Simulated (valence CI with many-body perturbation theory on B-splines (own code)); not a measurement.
**Th XXVII: calculated level list**

Method: relativistic CI+MBPT: four valence electrons over a frozen Dirac-Fock core [Kr] 4d10 4f14, a basis of 11 s, 11 p, 9 d, 7 f, 5 g, 2 h, 1 i functions for each j, with the one-electron correlation potential Σ1 (screened to all orders), the two-electron term Σ2, the three-electron term Σ3, Breit, model QED; selected single and double excitations, second order for the rest (own B-spline code, finite nucleus).

The last digits are not significant, and no measured levels were compared; by estimate large intervals hold to a few tenths of a per cent, small ones and those within an open d or f shell to about a per cent. The list stops below the first excitations out of the core.

Levels 1 to 7 of 7, with energies above the lowest level, (5s^2 5p1/2^2) J=0. "Leading %" is the weight of the configuration and term that name the level; weights of strongly mixed levels are sums over their largest components and can fall short. In the jj column 3d3/2^4 stands for four electrons in 3d with j = 3/2. Lifetimes count E1, E2, E3, M1 and M2 decay at the calculated energies, and are blank where another channel may lead or the interval is too uncertain; long ones can be off by a factor of two.

```csv
No.,Configuration,Term,J,E (cm⁻¹),Leading %,Lifetime,g,Second component,Leading jj
1,5s²5p²,³P,0,0,70,,,30 % 5s²5p² ¹S,5s^2 5p1/2^2 (99 %)
2,5s²5p²,³P,1,455220,99,880 ns,1.499,,5s^2 5p1/2 5p3/2 (99 %)
3,5s²5p²,¹D,2,475190,63,9.39 μs,1.179,36 % 5s²5p² ³P,5s^2 5p1/2 5p3/2 (99 %)
4,5s²5p²,³P,2,946190,63,456 ns,1.318,36 % 5s²5p² ¹D,5s^2 5p3/2^2 (99 %)
5,5s5p³,³P°,2,952820,45,66.9 ps,1.565,31 % 5s5p³ ⁵S°,5s 5p1/2^2 5p3/2 (97 %)
6,5s²5p²,¹S,0,989680,69,364 ns,,30 % 5s²5p² ³P,5s^2 5p3/2^2 (99 %)
7,5s5p³,³D°,1,1018600,36,4.20 ps,1.078,26 % 5s5p³ ¹P°,5s 5p1/2^2 5p3/2 (95 %)
```

The ionisation energy to 5s²5p ²P°1/2 of the next ion comes out as 816.5 eV (NIST: 830 ± 40 eV (theoretical)). All 7 levels together are meant to be complete up to 1092800 cm⁻¹.

The calculation behind this needed 1.7 min on one thread of Arm Neoverse V1. The host was shared, so the time is rough.
